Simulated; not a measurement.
All-electron atom: the phosphorus ion P+ in [Ne] 3s2 3p2 (the NIST ground configuration).

Method: Dirac Kohn-Sham, exchange-only LDA, spin-unpolarised, spherical densities, point nucleus; open shells are shared between the two j in proportion to 2j + 1; computed with a radial shooting solver on a logarithmic mesh with Libxc functionals.

Energy parts (hartree):
| part | energy |
|---|---|
| total | -339.33321 |
| kinetic | 341.03852 |
| electron-nucleus | -807.54224 |
| Hartree | 147.61342 |
| exchange | -20.44291 |

Orbitals (lengths in bohr, moments of r in powers of bohr; r(max) is where P^2 peaks):
orbital,occ.,eigenvalue (hartree),<1/r>,r(max)
1s1/2,2,-76.59807,14.60,0.06785
2s1/2,2,-6.68483,2.814,0.4202
2p1/2,2,-4.92048,2.719,0.3525
2p3/2,4,-4.88686,2.702,0.3542
3s1/2,2,-0.80924,0.7523,1.543
3p1/2,0.666667,-0.48233,0.6279,1.753
3p3/2,1.33333,-0.47990,0.6254,1.759

The highest occupied level is 3p3/2 at -13.059 eV. For comparison, the ionisation energy in NIST's Atomic Spectra Database is 19.769 eV (semi-empirical). In exact Kohn-Sham theory the highest level is minus the ionisation energy, but local and semilocal functionals leave it too shallow, through self-interaction and a potential that decays too fast; potentials with the right tail come closer. Summed over all electrons, <r^2> = 21.24 bohr^2, which gives a Langevin (diamagnetic) susceptibility term of -16.8 x 10^-6 cm^3/mol. The density falls to 0.001 e/bohr^3 at r = 3.87 bohr.

Beside tabulated values, note that spin-unpolarised runs miss the spin-polarisation part of the exchange energy of open shells.

Time and hardware: the run behind this needed 0.07 s (wall time) on one thread (processor not recorded).
